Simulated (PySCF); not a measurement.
Numbering as in the mapped SMILES `[CH3:1][GeH2:2][C:3]#[C:4][SiH3:5]`; H(Xn) means a hydrogen on atom n.

Geometry: PBE0-D3(BJ)/def2-SVP; GIAO absolute shieldings from PySCF 2.14.0 with density-fitted response routines, gas phase, non-relativistic, averaged over equivalent atoms.

At PBE0/pcSseg-1 (156 basis functions, 24 s wall time on 1 thread of an Arm Neoverse V1, shared host):
```tsv
atoms	σ (ppm)
C3	62.9
C4	74.7
C1	188.9
Ge2	1519.5
Si5	449.4
H(Ge2)	26.89
H(Si5)	27.11
H(C1)	30.84
```

**Question.** Estimate the result of repeating the calculation with PBE/pcSseg-2.

**Answer.** 
```tsv
atoms	σ at PBE/pcSseg-2	change
C3	56.1	-6.8
C4	70.2	-4.5
C1	183.3	-5.6
Ge2	1469.8	-49.7
Si5	429.0	-20.4
H(Ge2)	26.66	-0.23
H(Si5)	26.90	-0.21
H(C1)	30.76	-0.08
```

The largest change is at Ge2 (germanium bonded to 2 C, 2 H). Cost: 326 basis functions, 65 s wall time on 1 thread of an Arm Neoverse V1, shared host. The order of the carbon signals is the same at both levels.

Relativistic effects, spin–orbit coupling among them, are left out; they matter for Ge and for the light atoms bonded to it.
